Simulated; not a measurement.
Reaction (ligand exchange at the Si–O bond): `[SiH3]O[CH2][ZnH]` + `BN` → `BN[SiH3]` + `O[CH2][ZnH]`

Program: an electronic-structure code. Geometries: PBE0-D4/def2-TZVP. ΔE: electronic, gas phase. CBS: MP2 limit from def2 TZ/QZ plus the TZ coupled-cluster correction, frozen cores. This one scheme is used for every species. DFT in def2-TZVPP. Scalar relativity is left out up to krypton. Each species was taken in one conformer, which may not be the lowest.

| species | PBE-QIDH energy (Eh) |
| --- | --- |
| `[SiH3]O[CH2][ZnH]` | -2185.02109 |
| `BN` | -81.95402 |
| `BN[SiH3]` | -372.46178 |
| `O[CH2][ZnH]` | -1894.49112 |

Question: Work out ΔE.

Answer: ΔE = (-372.46178) + (-1894.49112) − (-2185.02109) − (-81.95402) = 0.02221 Eh = +58.3 kJ/mol. CCSD(T)/CBS gives +58.0 kJ/mol.

Question: What do rigid-rotor, harmonic-oscillator terms from PBE0-D4/def2-TZVP frequencies (298.15 K, 1 bar) make of the CCSD(T)/CBS value? (Estimate.)

Answer: the program gave: ΔZPE = -0.1 kJ/mol, ΔH = +57.3 kJ/mol, ΔS = 7 J/(mol·K), ΔG = +55.3 kJ/mol. Modes under 50 cm⁻¹ make the entropy rough.

Largest T1 diagnostic among the species: 0.014.

At CCSD(T), def2-SVP lies +3.3 kJ/mol from the extrapolated value and def2-TZVPP +1.5 kJ/mol. Leaving LDA and LC-ωPBE aside and taking each functional with its dispersion term where it has one, the values, not all of them listed here, spread over 10.8 kJ/mol, from revPBE-D4 to BHLYP-D4.

Wall-clock times of runs on species here (6 to 10 atoms): CCSD(T)/def2-SVP single point (2 runs), 0.35 to 0.65 s each; PBE0-D4/def2-TZVP vibrational analysis (4 runs), 9 s to 2.2 min each. They ran on 2 to 4 threads of Arm Neoverse V1 or Arm Neoverse V2 (where recorded). Some hosts were shared, so the times are rough. The program was a development build.
